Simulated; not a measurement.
The numbers below are computed, except where a source is named.
Rf IV, 101 electrons, occupied as [Rn] 5f14 7s1. Code: a radial shooting solver on a logarithmic mesh with Libxc functionals. Model: Dirac Kohn-Sham, LB94 model potential, spin-unpolarised, spherical densities, finite nucleus; Fermi nuclear charge, rms radius 5.95 fm (estimated from 0.836 A^(1/3) + 0.57 fm).

Unscreened Slater integrals over Kohn-Sham orbitals (cm^-1). Large and small components are both included.

integral,value
"F0(7s1/2,7s1/2)",75899
"F0(7s1/2,5f7/2)",95429
"G3(7s1/2,5f7/2)",5894.5
"F0(7s1/2,5f5/2)",95706
"G3(7s1/2,5f5/2)",5628.1
"F0(7s1/2,6p3/2)",89876
"G1(7s1/2,6p3/2)",14183
"F0(5f7/2,5f7/2)",210630
"F2(5f7/2,5f7/2)",105050
"F4(5f7/2,5f7/2)",68905
"F6(5f7/2,5f7/2)",50733
"F0(5f7/2,5f5/2)",213630
"F2(5f7/2,5f5/2)",106560
"F4(5f7/2,5f5/2)",69933
"G2(5f7/2,5f5/2)",106330
"G4(5f7/2,5f5/2)",69812
"G6(5f7/2,5f5/2)",51424
"F0(5f7/2,6p3/2)",153770
"F2(5f7/2,6p3/2)",63222
"G2(5f7/2,6p3/2)",35671
"G4(5f7/2,6p3/2)",27160
"F0(5f5/2,5f5/2)",216760
"F2(5f5/2,5f5/2)",108240
"F4(5f5/2,5f5/2)",71103
"F0(5f5/2,6p3/2)",154770
"F2(5f5/2,6p3/2)",62278
"G2(5f5/2,6p3/2)",33596
"G4(5f5/2,6p3/2)",25821
"F0(6p3/2,6p3/2)",132370
"F2(6p3/2,6p3/2)",72701

Run time: the run behind this took 0.27 s of wall time on one thread (processor not recorded).
